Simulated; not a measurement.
Geometry (Å), basis def2-TZVP:
```xyz
2

O     -0.02187    -0.00553    -0.89169
O     -0.02369     0.01040     0.90258
```

Output of a run of the program:

```
Functional definition: B3LYP
integrals: 0.01 GiB planned
302 factors; their error is unknown
mean field: 0.13 GiB planned
mean field evaluation 1: about -4087.5920 eV, gradient 7.6e0 eV
mean field evaluation 2: about -4087.7001 eV, gradient 5.0e0 eV
mean field evaluation 4: about -4087.7768 eV, gradient 2.5e-1 eV
mean field evaluation 8: about -4087.7860 eV, gradient 1.9e-1 eV
mean field evaluation 16: about -4087.8530 eV, gradient 4.8e-1 eV
mean field evaluation 32: about -4087.9269 eV, gradient 2.3e-5 eV
mean field evaluation 64: about -4087.7862 eV, gradient 1.7e-5 eV
mean field -4087.92689497 eV, -150.2285424937 hartree, gradient 9.9e-8 eV, S^2 2.014221; 8 other end points of the search recorded, 0 dependent functions left out
the calculation of the forces begins
reference -4087.92703779 eV, -150.2285477423 hartree; 9, 7 occupied and 53, 55 virtual orbitals, 302 factors
relax step   1: F+E_penalty+E_count = -4087.94129580 eV  Δ(F+E_penalty+E_count) = +0.000e0 eV  max|allowed force component| = 6.830e0 eV/Å  Δτ_max = 0.0000 Å  (303 SCF iters, accepted)
these checks for a lower state are left out or cut short: starts, cluster_reference, orbital_swaps, neighbouring_geometries, increment
integrals: 0.01 GiB planned
302 factors; their error is unknown
mean field: 0.13 GiB planned
mean field -4091.27461039 eV, -150.3515687665 hartree, gradient 6.6e-6 eV, S^2 2.011294; 0 other end points of the search recorded, 0 dependent functions left out
the calculation of the forces begins
reference -4091.27474532 eV, -150.3515737250 hartree; 9, 7 occupied and 53, 55 virtual orbitals, 302 factors
relax step   2: F+E_penalty+E_count = -4091.28700821 eV  Δ(F+E_penalty+E_count) = -3.346e0 eV  max|allowed force component| = 8.243e0 eV/Å  Δτ_max = 0.1941 Å  (43 SCF iters, accepted)
these checks for a lower state are left out or cut short: starts, cluster_reference, orbital_swaps, neighbouring_geometries, increment
integrals: 0.01 GiB planned
302 factors; their error is unknown
mean field: 0.13 GiB planned
mean field evaluation 96: about -4090.0676 eV, gradient 1.7e-5 eV
mean field -4090.06762122 eV, -150.3072127324 hartree, gradient 1.6e-5 eV, S^2 2.005983; 0 other end points of the search recorded, 0 dependent functions left out
the calculation of the forces begins
reference -4090.06775327 eV, -150.3072175851 hartree; 9, 7 occupied and 53, 55 virtual orbitals, 302 factors
relax step   3: F+E_penalty+E_count = -4090.08002621 eV  Δ(F+E_penalty+E_count) = +1.207e0 eV  max|allowed force component| = 2.997e1 eV/Å  Δτ_max = 0.1950 Å  (29 SCF iters, rejected (line search))
these checks for a lower state are left out or cut short: starts, cluster_reference, orbital_swaps, neighbouring_geometries, increment
integrals: 0.01 GiB planned
302 factors; their error is unknown
mean field: 0.13 GiB planned
mean field -4092.22163477 eV, -150.3863712705 hartree, gradient 1.6e-5 eV, S^2 2.009583; 0 other end points of the search recorded, 0 dependent functions left out
the calculation of the forces begins
reference -4092.22176658 eV, -150.3863761144 hartree; 9, 7 occupied and 53, 55 virtual orbitals, 302 factors
relax step   4: F+E_penalty+E_count = -4092.23402711 eV  Δ(F+E_penalty+E_count) = -9.470e-1 eV  max|allowed force component| = 3.385e0 eV/Å  Δτ_max = 0.0753 Å  (34 SCF iters, accepted)
these checks for a lower state are left out or cut short: starts, cluster_reference, orbital_swaps, neighbouring_geometries, increment
integrals: 0.01 GiB planned
302 factors; their error is unknown
mean field: 0.13 GiB planned
mean field -4092.28179248 eV, -150.3885820256 hartree, gradient 2.5e-5 eV, S^2 2.008489; 0 other end points of the search recorded, 0 dependent functions left out
the calculation of the forces begins
reference -4092.28192345 eV, -150.3885868383 hartree; 9, 7 occupied and 53, 55 virtual orbitals, 302 factors
relax step   5: F+E_penalty+E_count = -4092.29418957 eV  Δ(F+E_penalty+E_count) = -6.016e-2 eV  max|allowed force component| = 2.393e0 eV/Å  Δτ_max = 0.0394 Å  (27 SCF iters, accepted)
these checks for a lower state are left out or cut short: starts, cluster_reference, orbital_swaps, neighbouring_geometries, increment
integrals: 0.01 GiB planned
302 factors; their error is unknown
mean field: 0.13 GiB planned
mean field -4092.31370471 eV, -150.3897547784 hartree, gradient 1.7e-5 eV, S^2 2.008885; 0 other end points of the search recorded, 0 dependent functions left out
the calculation of the forces begins
reference -4092.31383589 eV, -150.3897595992 hartree; 9, 7 occupied and 53, 55 virtual orbitals, 302 factors
relax step   6: F+E_penalty+E_count = -4092.32610008 eV  Δ(F+E_penalty+E_count) = -3.191e-2 eV  max|allowed force component| = 4.573e-3 eV/Å  Δτ_max = 0.0137 Å  (29 SCF iters, accepted)
these checks for a lower state are left out or cut short: starts, cluster_reference, orbital_swaps, neighbouring_geometries, increment
integrals: 0.01 GiB planned
302 factors; their error is unknown
mean field: 0.13 GiB planned
mean field evaluation 128: about -4092.2998 eV, gradient 2.3e-3 eV
mean field -4092.29981925 eV, -150.3892444969 hartree, gradient 1.7e-5 eV, S^2 2.009153; 0 other end points of the search recorded, 0 dependent functions left out
the calculation of the forces begins
reference -4092.29995063 eV, -150.3892493251 hartree; 9, 7 occupied and 53, 55 virtual orbitals, 302 factors
relax step   7: F+E_penalty+E_count = -4092.31221343 eV  Δ(F+E_penalty+E_count) = +1.389e-2 eV  max|allowed force component| = 1.415e0 eV/Å  Δτ_max = 0.0096 Å  (29 SCF iters, rejected (line search))
these checks for a lower state are left out or cut short: starts, cluster_reference, orbital_swaps, neighbouring_geometries, increment
integrals: 0.01 GiB planned
302 factors; their error is unknown
mean field: 0.13 GiB planned
mean field -4092.31370485 eV, -150.3897547834 hartree, gradient 2.4e-5 eV, S^2 2.008885; 0 other end points of the search recorded, 0 dependent functions left out
the calculation of the forces begins
reference -4092.31383603 eV, -150.3897596042 hartree; 9, 7 occupied and 53, 55 virtual orbitals, 302 factors
relax step   8: F+E_penalty+E_count = -4092.32610022 eV  Δ(F+E_penalty+E_count) = -1.326e-7 eV  max|allowed force component| = 2.211e-6 eV/Å  Δτ_max = 0.0000 Å  (18 SCF iters, accepted)
integrals: 0.01 GiB planned
302 factors; their error is unknown
mean field: 0.13 GiB planned
mean field -4092.31370485 eV, -150.3897547834 hartree, gradient 2.8e-5 eV, S^2 2.008885; 1 other end points of the search recorded, 0 dependent functions left out
the calculation of the forces begins
reference -4092.31383603 eV, -150.3897596042 hartree; 9, 7 occupied and 53, 55 virtual orbitals, 302 factors
Total energy: -4092.32623140 eV, -150.3902151255 hartree
Atom 0 at    -0.022169    -0.002906    -0.596668 Å, force    -0.000000     0.000000     0.000002 eV/Å
Atom 1 at    -0.023392     0.007783     0.607556 Å, force     0.000000    -0.000000    -0.000002 eV/Å
Dipole moment:    -0.000000     0.000000    -0.000000 e Å
```

### Question
Write an input that produces this run.

### Answer
This is not unique; one that fits is 
Input:
```yaml
crystal:
  periodic: [false, false, false]
  atoms:
    - {symbol: O, position_ang: [-0.02186926, -0.00552510, -0.89168955]}
    - {symbol: O, position_ang: [-0.02369188, 0.01040222, 0.90257715]}
basis:
  gaussian:
    orbitals: def2-TZVP
hamiltonian:
  xc: b3lyp
  dispersion: d3bj
magnetization: {spin_polarized: true, initial_magnetization: 2}
relax: {f_tol: 0.002, max_steps: 150}
```
